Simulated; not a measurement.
Exchange energies: the exact (Fock) value of the Kohn-Sham orbitals and density-functional approximations, as 100 (|E| - |E exact|)/|E exact|, negative where the magnitude is too small. Species: Am+ [Rn] 5f7 7s1; Eu2+ [Xe] 4f7; Po+ [Hg] 6p3; Pt67+ [Ne] 3s1; Ir4+ [Xe] 4f14 5d5. Calculated with a radial shooting solver on a logarithmic mesh with Libxc functionals: non-relativistic Kohn-Sham, PBE, spin-polarised, spherical densities, point nucleus. Every spin shell is full or empty, so the densities are truly spherical. Functionals are evaluated on that one density, not self-consistently.

functional            Am+      Eu2+       Po+     Pt67+      Ir4+
exact (hartree)  -454.678  -230.091  -372.978  -135.049  -322.669
LDA                 -3.51     -4.21     -3.75     -7.80     -3.84
B88                 +0.06     +0.18     +0.04     -0.21     +0.11
PBE                 -0.33     -0.25     -0.37     -0.82     -0.30
PW91                +0.05     +0.15     +0.02     -0.40     +0.09
PW86                -0.44     -0.16     -0.43     +0.04     -0.33
AM05                -3.35     -3.95     -3.56     -6.79     -3.63
SOGGA               -1.68     -1.92     -1.80     -3.61     -1.80
B86b                -0.01     +0.13     -0.03     -0.21     +0.05
G96                 +0.48     +0.54     +0.44     +0.02     +0.51
EV93                -0.55     -0.29     -0.55     +0.77     -0.45
r2SCAN              -0.22     -0.04     -0.21     -0.13     -0.14
Tao-Mo              -0.82     -0.70     -0.86     -0.61     -0.79
TASK                -1.70     -1.97     -1.80     -2.63     -1.81
MVS                 +0.04     +0.15     +0.06     -0.42     +0.11

Cost: 5 timed runs behind this took 0.23 to 0.68 s of wall time each (median 0.63 s), on one thread (processor not recorded).
